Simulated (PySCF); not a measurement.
Gas-phase reaction: C2F4 + 2 BrF = 2 CF3Br

Energies from PySCF (xtb for GFN2), thermal terms from the rigid-rotor harmonic-oscillator model, ideal gas at 1 bar. † marks an energy on the PBE0/def2-TZVP geometry and frequencies; other levels use their own. CCSD(T) freezes the core. All species are closed-shell singlets. B3LYP is the form with VWN-RPA correlation. Br: all electrons, no relativistic terms. CCSD(T) isn't extrapolated to the basis-set limit; its ΔH°(298 K) is -558.5 kJ in def2-SVP and -527.8 kJ in def2-TZVPP. The harmonic model lacks anharmonicity and excited electronic states, which grow with temperature; levels with a mode under 35 cm⁻¹ are left out.

ΔH° and ΔS° at 298 K: B3LYP/def2-TZVP† -477 kJ, -161 J/K; CCSD(T)/def2-SVP† -559 kJ, -161 J/K; GFN2-xTB -343 kJ, -161 J/K; HF/def2-TZVP† -540 kJ, -161 J/K.

### Question
With the heat capacities included, give log10 K (1 bar) at 500, 800, 1000, 1600, 1800 K from B3LYP/def2-TZVP†, CCSD(T)/def2-SVP†, GFN2-xTB, HF/def2-TZVP†.

### Answer
| T (K) | B3LYP/def2-TZVP† | CCSD(T)/def2-SVP† | GFN2-xTB | HF/def2-TZVP† |
|---|---|---|---|---|
| 500 | 41.4 | 49.9 | 27.4 | 48.0 |
| 800 | 22.7 | 28.1 | 14.0 | 26.8 |
| 1000 | 16.5 | 20.8 | 9.6 | 19.8 |
| 1600 | 7.3 | 9.9 | 2.9 | 9.3 |
| 1800 | 5.6 | 7.9 | 1.7 | 7.4 |
